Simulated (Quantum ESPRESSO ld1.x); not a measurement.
Values are calculated unless marked as measured or tabulated.
The uranium ion U2+, 90 electrons, occupied as [Rn] 5f4. Code: ld1.x of Quantum ESPRESSO 7.5. Model: Dirac Kohn-Sham, relativistic LDA (MacDonald-Vosko exchange, VWN5 correlation), spin-unpolarised, spherical densities, point nucleus; open shells are shared between the two j in proportion to 2j + 1.

Radial electron density D(r) = 4 pi r^2 rho(r):

r (bohr)   D(r) (e/bohr)
0.0005455          10.17
0.00063            12.40
0.0007334          15.24
0.000847           18.47
0.0009861          22.55
0.001139           27.13
0.001326           32.83
0.001531           39.13
0.001782           46.79
0.002058           55.04
0.002396           64.78
0.002768           74.89
0.003222           86.29
0.003721           97.48
0.004332           109.2
0.005003           119.7
0.005824           129.3
0.006726           136.4
0.00783            140.9
0.009043           142.0
0.01053            140.0
0.01216            135.6
0.01415            129.9
0.01635            125.7
0.01903            124.8
0.02198            129.3
0.02558            140.0
0.02955            154.0
0.0344             168.4
0.03972            176.7
0.04625            175.8
0.05341            166.0
0.06218            152.0
0.07181            143.9
0.08359            147.4
0.09654            160.0
0.1124             171.6
0.1298             168.4
0.1511             146.9
0.1745             121.1
0.2032             106.6
0.2346             111.1
0.2731             122.5
0.3154             121.5
0.3672             101.0
0.4241             73.54
0.4937             51.42
0.5702             42.11
0.6638             38.73
0.7666             34.63
0.8924             27.47
1.031              20.45
1.2                15.10
1.386              11.91
1.613              9.320
1.863              6.882
2.169              4.401
2.505              2.498
2.916              1.169
3.368             0.4876
3.92              0.1656
4.528            0.05216
5.271            0.01360
6.087           0.003347

D(r) has 4 maxima, at r = 0.00890, 0.0423, 0.118, 0.291 bohr, and minima at 0.0181, 0.0747, 0.210 bohr, inside which lie 2.07, 10.94, 30.25 electrons.

Cost: the run behind this took 1.4 s of wall time on one thread (processor not recorded).
